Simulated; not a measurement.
Consider the ligand exchange at the Si–C bond: `[SiH3]C[O][ZnH]` + `N[SiH2]S` → `N[SiH2]S[SiH3]` + `C[O][ZnH]`.

Gas-phase electronic energies from the program, PBE0-D4/def2-TZVP geometries. CBS: MP2 limit from def2 TZ/QZ plus the TZ coupled-cluster correction, frozen cores. Scalar relativity is left out up to krypton. One conformer a species, not always the lowest.

`[SiH3]C[O][ZnH]`:

Cartesian coordinates in Å:
```
Si 0.598 1.143 -0.006
C -0.276 -0.115 1.095
O -1.119 -0.915 0.305
Zn -0.726 -1.690 -1.255
H -0.380 2.092 -0.601
H 1.696 1.910 0.647
H 1.173 0.335 -1.132
H 0.465 -0.713 1.647
H -0.879 0.396 1.858
H -0.553 -2.442 -2.558
```

`N[SiH2]S`:

```xyz
8

N     0.535    0.669    1.146
Si    0.289   -0.202   -0.300
S    -1.744   -0.040   -0.982
H     0.942    1.588    1.123
H    -0.043    0.532    1.958
H     0.543   -1.656   -0.132
H     1.242    0.375   -1.280
H    -1.763   -1.265   -1.533
```

`N[SiH2]S[SiH3]`:

Z-matrix (Å, degrees):
```
Si
S 1 2.154
N 1 1.707 2 113.7
H 1 1.486 2 106.2 3 -121.3
H 1 1.482 2 109.3 3 119.0
Si 2 2.132 1 97.2 3 145.8
H 3 1.007 1 120.7 2 -60.2
H 3 1.007 1 119.6 2 85.1
H 6 1.483 2 106.5 1 172.1
H 6 1.485 2 111.2 1 -68.4
H 6 1.486 2 111.3 1 52.8
```

`C[O][ZnH]`:

```xyz
7

C     0.068   -1.035    0.157
O     0.322    0.268    0.589
Zn   -0.063    1.819   -0.170
H     0.467   -1.741    0.895
H     0.547   -1.266   -0.805
H    -1.005   -1.246    0.052
H    -0.337    3.202   -0.719
```

| species | MP2/CBS(def2) energy (Eh) |
| --- | --- |
| `[SiH3]C[O][ZnH]` | -2184.24698 |
| `N[SiH2]S` | -744.55536 |
| `N[SiH2]S[SiH3]` | -1034.83797 |
| `C[O][ZnH]` | -1893.99661 |

Question: Work out ΔE.

Answer: ΔE = (-1034.83797) + (-1893.99661) − (-2184.24698) − (-744.55536) = -0.03224 Eh = -84.6 kJ/mol. CCSD(T)/CBS gives -77.3 kJ/mol.

Largest T1 diagnostic among the species: 0.017.

From PBE to PBE0 (25 % exact exchange), in def2-TZVPP and without D4, ΔE moves by −4.2 kJ/mol.

Wall-clock times of runs on species here (7 to 11 atoms): PBE0-D4/def2-TZVPP single point (4 runs), 2 to 4 s each on 2 to 4 threads; PBE0-D4/def2-TZVP relaxation (4 runs), 15 to 58 s each on 2 to 4 threads; PBE0-D4/def2-TZVP vibrational analysis (2 runs), 59 to 75 s each on 2 threads; CCSD(T)/def2-TZVPP single point (2 runs), 33 s to 1.8 min each on 2 to 4 threads. They ran on AMD EPYC 7R13 or Arm Neoverse V1. The hosts were shared, and the program was a development build.
